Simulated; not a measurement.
[WS(SMe)4]- (C4H12S5W⁻) was relaxed with r2SCAN-D4 (def2-SVP) in these states: charge -1 doublet, neutral singlet. The geometries follow in no particular order.

In the def2 sets W takes a core potential; there is no spin–orbit coupling.

A:

```tsv
atom	x (Å)	y (Å)	z (Å)
W1	-0.904	0.134	-0.905
S2	-2.404	0.356	-2.408
S3	0.103	2.263	-0.927
C4	1.438	2.221	0.316
H5	1.102	1.699	1.225
H6	1.719	3.258	0.549
H7	2.298	1.687	-0.113
S8	1.235	-0.513	-1.764
C9	1.302	-2.286	-2.193
H10	1.282	-2.925	-1.297
H11	2.253	-2.439	-2.726
H12	0.466	-2.556	-2.852
S13	-1.250	-2.093	-0.221
C14	-0.029	-2.430	1.092
H15	0.951	-2.004	0.827
H16	0.045	-3.520	1.217
H17	-0.385	-1.970	2.026
S18	-1.686	0.580	1.314
C19	-1.850	2.367	1.647
H20	-0.869	2.863	1.714
H21	-2.367	2.454	2.614
H22	-2.450	2.853	0.865
```

B:

```xyz
22

W    -0.6209   -0.8456   -0.8784
S    -1.5968   -2.1753   -2.2613
S     0.1294    1.0586   -2.2473
C     0.8256    2.2091   -1.0141
H     0.0676    2.4920   -0.2649
H     1.1738    3.1113   -1.5420
H     1.6780    1.7392   -0.4982
S     1.7582   -1.1710   -0.8493
C     2.2884   -2.5956    0.1740
H     1.4773   -2.9104    0.8504
H     3.1838   -2.3167    0.7534
H     2.5475   -3.4348   -0.4912
S    -0.7931   -1.9616    1.3098
C     0.1617   -0.8650    2.4121
H     1.2025   -0.7620    2.0629
H     0.1560   -1.3025    3.4233
H    -0.3028    0.1334    2.4463
S    -2.1869    0.5885    0.2432
C    -2.7004    2.0351   -0.7577
H    -2.0043    2.1924   -1.5974
H    -2.7346    2.9307   -0.1158
H    -3.7102    1.8505   -1.1577
```

Problem. Judge from the bond lengths which geometry belongs to which state (an estimate).

Solution. A is the neutral singlet (W1–S3 2.355 Å, W1–S13 2.355 Å, W1–S2 2.135 Å); B is the charge -1 doublet (W1–S3 2.462 Å, W1–S13 2.462 Å, W1–S2 2.152 Å).

Timing: of two timed runs behind this (r2SCAN-D4/def2-SVP relaxation; inputs of 22 atoms), the shorter took 2.1 min of wall time and the longer 3.4 min, on 4 threads of Intel Xeon at 2.6 GHz. Launch command: `dft run in.yaml --threads 4 --pin off --events-out ev --progress --plain --max-ram 6963MiB`. The hosts were shared, and the program was a development build.
